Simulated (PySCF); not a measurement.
From orbital energies to the Hartree-Fock energy

System: ethylene (C2H4), singlet, at a GFN2-xTB geometry. Level: HF/def2-SVP (PySCF). Sums are taken with unrounded values, so a last digit can differ.

Occupied orbital energies (Eh, each doubly occupied): -11.23226, -11.23050, -1.02671, -0.78468, -0.64379, -0.59372, -0.50388, -0.38075. One-electron energy -170.49615 Eh, nuclear repulsion 33.66652 Eh.

Q: Work out the total energy, and say why twice the sum of orbital energies isn't the electronic energy.

A: Twice the sum of the occupied levels is -52.79260 Eh. It holds the one-electron energy once and the electron-electron energy twice, since each pair is counted from both sides: 2Σε = E1 + 2 E2. So E2 = (-52.79260 - (-170.49615))/2 = 58.85177 Eh, and E = E1 + E2 + E_nuc = -77.97785 Eh. PySCF's converged energy is -77.97785 Eh.
